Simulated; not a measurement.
Results of a calculation; reference values are marked as such.
Species: No22+. Configuration: [Hg]. Code: a radial shooting solver on a logarithmic mesh with Libxc functionals. Model: non-relativistic Kohn-Sham, LB94 model potential, spin-polarised, spherical densities, point nucleus; relativity is left out, which matters for an element this heavy.

Normalised radial functions P(r) = r R(r), r in bohr:

r,5p
0.0006522,0.0012
0.0009887,0.0027
0.001511,0.0062
0.00229,0.0138
0.003472,0.0298
0.005305,0.0633
0.008042,0.1257
0.01229,0.2333
0.01863,0.3743
0.02824,0.4748
0.04315,0.3445
0.06541,-0.1600
0.09915,-0.6508
0.1515,-0.1652
0.2297,0.8747
0.3509,0.1989
0.532,-1.4060
0.8064,-1.1332
1.232,-0.2074
1.868,-0.0067
2.854,0.0000

5p: eigenvalue -779.43 eV, 3 radial nodes at r = 0.0587, 0.161, 0.368 bohr, <r> = 0.631 bohr, 90 % of the charge inside 0.886 bohr.

The run behind this took 0.23 s (wall time) on one thread (processor not recorded).
